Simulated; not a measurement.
Reactions of BrH₅Si₂, SMILES `[SiH3][SiH2]Br`.

Program: an electronic-structure code. Geometries: PBE0-D4/def2-TZVP. ΔE: electronic, gas phase. CBS: MP2 limit from def2 TZ/QZ plus the TZ coupled-cluster correction, frozen cores. This one scheme is used for every species. Functionals use def2-TZVPP. B3LYP here is the variant with VWN-RPA as its local correlation; programs differ in this. def2 core potentials past Kr. For Br, Ge, Sb outer-core shells are correlated without core-valence functions, which leaves a few kJ/mol of doubt a bond. Scalar relativity is left out up to krypton. Each species was taken in one conformer, which may not be the lowest.

| reaction | CCSD(T)/CBS(def2) (eV) |
| --- | --- |
| `[SiH3][SiH2]Br` + `C[SiH3]` → `C[SiH2][SiH2]Br` + SiH₄ | -0.02 |
| `[SiH3][SiH2]Br` + `BC(F)OC#C` → `C#CO[SiH2]Br` + `BC(F)[SiH3]` | -1.62 |
| `[SiH3][SiH2]Br` + `[OH][GeH2][CH2][SiH3]` → `[SiH3]C[SiH2]Br` + `[OH][GeH2][SiH3]` | ? |
| `[SiH3][SiH2]Br` + `[BH2][Sb]([CH3])[CH3]` → `[CH3][Sb]([CH3])[SiH3]` + `B[SiH2]Br` | -0.05 |
| `[SiH3][SiH2]Br` → SiH₄ + `[SiH]Br` | 2.00 |
| `[SiH3][SiH2]Br` + `CC1=CN1` → `Br[SiH2]C1=CN1` + `C[SiH3]` | -0.45 |
| `[SiH3][SiH2]Br` + HCl → `Cl[SiH2]Br` + SiH₄ | ? |
| `[SiH3][SiH2]Br` + `BSC=O` → `B[SiH2]Br` + `O=CS[SiH3]` | ? |
| `[SiH3][SiH2]Br` + H–F → `F[SiH2][SiH3]` + HBr | -0.25 |
| `[SiH3][SiH2]Br` + `C#[C][AlH][OH]` → `O[SiH2][SiH2]Br` + `C#[C][AlH2]` | 0.68 |

Problem. Fill in the missing values. (An estimate is asked.)

Solution. The program gave: `[SiH3][SiH2]Br` + `[OH][GeH2][CH2][SiH3]` → `[SiH3]C[SiH2]Br` + `[OH][GeH2][SiH3]`: -0.21 eV; `[SiH3][SiH2]Br` + HCl → `Cl[SiH2]Br` + SiH₄: -0.97 eV; `[SiH3][SiH2]Br` + `BSC=O` → `B[SiH2]Br` + `O=CS[SiH3]`: +0.59 eV.

Largest T1 diagnostic: 0.018, for `BSC=O`.

Wall times of runs on species here (2 to 13 atoms): PBE0-D4/def2-TZVPP single point (26 runs), 0.15 to 11 s each; PBE0-D4/def2-TZVP relaxation (26 runs), 0.65 to 85 s each; CCSD(T)/def2-TZVPP single point (26 runs), 0.25 s to 9.3 min each; PBE0-D4/def2-TZVP vibrational analysis (21 runs), 1.2 s to 6.4 min each. They ran on 2 to 4 threads of various AMD EPYC, Arm Neoverse and Intel Xeon processors (where recorded). Some hosts were shared, and the program was a development build.
